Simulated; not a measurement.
Values are calculated unless marked as measured or tabulated.
Hs II, 107 electrons, occupied as [Rn] 5f14 6d5 7s2.

Level of theory: scalar-relativistic Kohn-Sham, SCAN, spin-unpolarised, spherical densities, finite nucleus; meta-GGA in the generalised Kohn-Sham scheme; Fermi nuclear charge, rms radius 5.97 fm (estimated from 0.836 A^(1/3) + 0.57 fm) (a radial shooting solver on a logarithmic mesh with Libxc functionals).

Energy parts (eV):
part                       energy
total                 -1157331.49
kinetic                1486534.56
electron-nucleus      -3042819.95
Hartree                 416292.08
exchange-correlation    -17338.17

Orbitals (lengths in bohr, moments of r in powers of bohr; <r^-3> diverges for s and p1/2):
orbital	occ.	eigenvalue (eV)	<r^-3>	<1/r>	<r^2>
1s	2	-174304.0	-	170.6	0.0001598
2s	2	-34905.50	-	40.34	0.002332
2p	6	-26890.81	97520	29.85	0.002340
3s	2	-9279.392	-	14.51	0.01509
3p	6	-7123.438	25280	11.66	0.01763
3d	10	-5706.092	2336	10.55	0.01499
4s	2	-2606.471	-	6.346	0.06766
4p	6	-1906.519	7218	5.275	0.08378
4d	10	-1364.147	626.4	4.730	0.09049
4f	14	-846.4668	146.3	4.375	0.08295
5s	2	-654.0609	-	2.975	0.2665
5p	6	-425.0831	1979	2.475	0.3511
5d	10	-231.0048	150.3	2.108	0.4572
6s	2	-113.6918	-	1.311	1.183
6p	6	-57.0050	340.0	1.000	1.894
5f	14	-53.1799	23.51	1.631	0.7523
7s	2	-16.2015	-	0.4918	7.443
6d	5	-14.4677	13.22	0.6565	4.391

The highest occupied level is 6d at -14.468 eV. For comparison, the ionisation energy in NIST's Atomic Spectra Database is 18.2 eV (semi-empirical). In exact Kohn-Sham theory the highest level is minus the ionisation energy, but local and semilocal functionals leave it too shallow, through self-interaction and a potential that decays too fast; potentials with the right tail come closer.

Beside tabulated values, note that spin-unpolarised runs miss the spin-polarisation part of the exchange energy of open shells, and scalar-relativistic runs lack spin-orbit coupling.

Cost: the run behind this took 0.13 s of wall time on one thread (processor not recorded).
